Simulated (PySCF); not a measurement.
# How methods differ on the ionisation energy of Rn²⁺

Rn²⁺ [Xe] 4f14 5d10 6s2 6p4 (3P) → Rn³⁺ [Xe] 4f14 5d10 6s2 6p3 (4S), as a difference of total energies. Computed with PySCF 2.14 in aug-cc-pVTZ-DK3 (9s8p6d3f, 84 functions), with the spin-free X2C one-electron Hamiltonian (Gaussian nucleus). Correlated levels: valence: [Xe] 4f14 5d10 frozen. The calculations carry no spin-orbit coupling.

```json
{"method": "UHF", "ionisation energy (eV)": "27.527"}
{"method": "MP2 (valence)", "ionisation energy (eV)": "28.148"}
{"method": "SCS-MP2 (valence)", "ionisation energy (eV)": "28.213"}
{"method": "CCSD (valence)", "ionisation energy (eV)": "28.273"}
{"method": "CCSD(T) (valence)", "ionisation energy (eV)": "28.293"}
```

**Question.** How much does correlation contribute at CCSD(T) (valence)?

**Answer.** 28.293 − (27.527) = 0.766 eV, measured against UHF.

Spin-orbit coupling is strong in these open shells (close to jj coupling). The scalar numbers leave it out and a first-order estimate fails, so it can dominate the gap to the real levels.

Errors of the correlated levels include the incompleteness of this basis and the frozen core.

For comparison: 29.4 ± 1 eV (semi-empirical (NIST evaluation); NIST Atomic Spectra Database, ionization energies).
